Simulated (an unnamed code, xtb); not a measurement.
## Isomers of COS2Te in order of energy

8 gas-phase structures of COS2Te, found in a search over its isomers (lower ones may exist). Each was relaxed with GFN2-xTB:

A. a singlet given by its coordinates
B. `O=C1SS[Te]1`, a singlet
C. `S=C1OS[Te]1`, a singlet
D. `S=C1O[Te]S1`, a singlet
E. `O=C1S[Te]S1`, a singlet
F. a singlet given by its coordinates
G. `O=C1[Te][S@@]1=S`, a singlet
H. `O=C1S[Te]1=S`, a singlet

A (Å):

```yaml
atoms:
  - { symbol: C, position_ang: [-2.0233, 0.3532, 0.3615] }
  - { symbol: O, position_ang: [-2.9179, 0.6549, -0.3364] }
  - { symbol: S, position_ang: [-1.5472, 0.0781, 1.9363] }
  - { symbol: S, position_ang: [-0.2247, 0.0808, -0.0315] }
  - { symbol: Te, position_ang: [0.5356, 2.1425, -0.7144] }
```

Close contacts (Å): C1–O2 1.17, C1–S3 1.67, C1–S4 1.86, S3–S4 2.37, S4–Te5 2.30.

F (Å):

```yaml
atoms:
  - { symbol: C, position_ang: [0.4523, -0.1917, -1.1069] }
  - { symbol: O, position_ang: [-0.6243, 0.3066, -1.2840] }
  - { symbol: S, position_ang: [1.1984, -0.9663, 0.0626] }
  - { symbol: S, position_ang: [-0.4368, -0.9835, 1.6738] }
  - { symbol: Te, position_ang: [-2.1204, 0.1662, 0.4965] }
```

Close contacts (Å): C1–O2 1.20, C1–S3 1.59, O2–Te5 2.33, S3–S4 2.30, S4–Te5 2.35.

Estimate their order in r2SCAN-D4/def2-SVP energy at these geometries, lowest first.

Calculated order at r2SCAN-D4/def2-SVP: E (0.0), B (13.1), H (19.6), D (24.0), A (27.2), G (33.1), F (37.6), C (46.4) kcal/mol.

Energies above the lowest of each column, in kcal/mol; the last columns are at PBE-D3(BJ)/def2-SVP geometries and were run for some of them only (a dash: not run or not comparable):

| structure | GFN2-xTB | HF/STO-3G | r2SCAN-D4/def2-SVP | PBE-D3(BJ)/def2-SVP | CCSD(T)/def2-SVP + ΔMP2/def2-TZVPP |
| --- | --- | --- | --- | --- | --- |
| E | 0.0 | 0.0 | 0.0 | 0.0 | 0.0 |
| B | 12.4 | 12.4 | 13.1 | 12.8 | 10.4 |
| H | 12.5 | 92.0 | 19.6 | 15.8 | 21.1 |
| D | 17.9 | 39.3 | 24.0 | – | – |
| A | 26.1 | 76.3 | 27.2 | – | – |
| G | 33.2 | 89.7 | 33.1 | – | – |
| F | 23.3 | 65.5 | 37.6 | – | – |
| C | 37.2 | 47.5 | 46.4 | – | – |

Every level run on E puts it lowest or level with the lowest. Some further structures that were screened fall inside this span and aren't listed. Frequencies (PBE-D3(BJ)/def2-SVP) were run for B, E, H alone. The ΔMP2 step shifts differences by up to 3.3 kcal/mol, which makes them less sure. Large T1 diagnostics make some coupled-cluster values less sure. Atoms past krypton carry core potentials in the def2 sets, without spin–orbit terms. ΔMP2 is the change of the MP2 energy from the smaller to the larger basis.

Over these structures GFN2-xTB departs from r2SCAN-D4/def2-SVP by 4.4 kcal/mol on average once a common shift is removed. The r2SCAN-D4/def2-SVP energy: about 3.3 s on a shared host (unnamed code, xtb 6.7.1).

Hardware used for the timed runs behind this: one thread of Arm Neoverse V1. The machines were shared with other jobs. The unnamed code was a development build.
